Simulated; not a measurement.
Results of a calculation; reference values are marked as such.
Question: Isoelectronic series with 19 electrons, all held in the configuration [Ar] 3d1, which need not be the ground one along the series. Level of theory: scalar-relativistic Kohn-Sham, r2SCAN, spin-polarised, spherical densities, finite nucleus; open shells are filled with parallel spins first (spin-orbit coupling, left out, can overturn this in heavy ions); meta-GGA in the generalised Kohn-Sham scheme; Fermi nuclear charge, rms radius of each element as measured or else 0.836 A^(1/3) + 0.57 fm (a radial shooting solver on a logarithmic mesh with Libxc functionals). Total energies (hartree) and mean radii <r> (bohr) (* marks an orbital that is empty in some or all of the ions):

| ion | E (hartree) | 4s up* | 3d down* | 3d up | 3p down | 3p up |
|---|---|---|---|---|---|---|
| Tm50+ | -11223.2973 | 0.3926 | 0.1800 | 0.1797 | 0.2031 | 0.2029 |
| Lu52+ | -11964.7256 | 0.3781 | 0.1737 | 0.1735 | 0.1960 | 0.1958 |
| Ta54+ | -12734.6107 | 0.3644 | 0.1679 | 0.1677 | 0.1894 | 0.1892 |
| Re56+ | -13533.5224 | 0.3515 | 0.1625 | 0.1623 | 0.1831 | 0.1830 |
| Ir58+ | -14362.1978 | 0.3394 | 0.1573 | 0.1572 | 0.1773 | 0.1771 |
| Au60+ | -15221.4291 | 0.3280 | 0.1525 | 0.1524 | 0.1717 | 0.1716 |
| Tl62+ | -16112.0509 | 0.3171 | 0.1480 | 0.1478 | 0.1665 | 0.1663 |
| Bi64+ | -17034.9625 | 0.3069 | 0.1437 | 0.1435 | 0.1615 | 0.1614 |
| At66+ | -17991.2089 | 0.2971 | 0.1396 | 0.1395 | 0.1568 | 0.1567 |
| Fr68+ | -18981.4358 | 0.2878 | 0.1358 | 0.1356 | 0.1523 | 0.1522 |
| Pa72+ | -21070.3458 | 0.2704 | 0.1286 | 0.1285 | 0.1440 | 0.1439 |
| Np74+ | -22171.0919 | 0.2623 | 0.1253 | 0.1252 | 0.1401 | 0.1400 |
| Am76+ | -23310.6730 | 0.2545 | 0.1222 | 0.1221 | 0.1364 | 0.1363 |
| Bk78+ | -24492.8274 | 0.2470 | 0.1191 | 0.1191 | 0.1328 | 0.1328 |
| Es80+ | -25717.1327 | 0.2398 | 0.1163 | 0.1162 | 0.1294 | 0.1294 |

Estimate the row of Ac70+.

Answer: E (hartree) -20007.6039; 4s up* 0.2789; 3d down* 0.1321; 3d up 0.1320; 3p down 0.1480; 3p up 0.1479.

Run times: 16 timed runs behind this needed 0.17 to 0.18 s of wall time each (median 0.17 s), on one thread (processor not recorded).
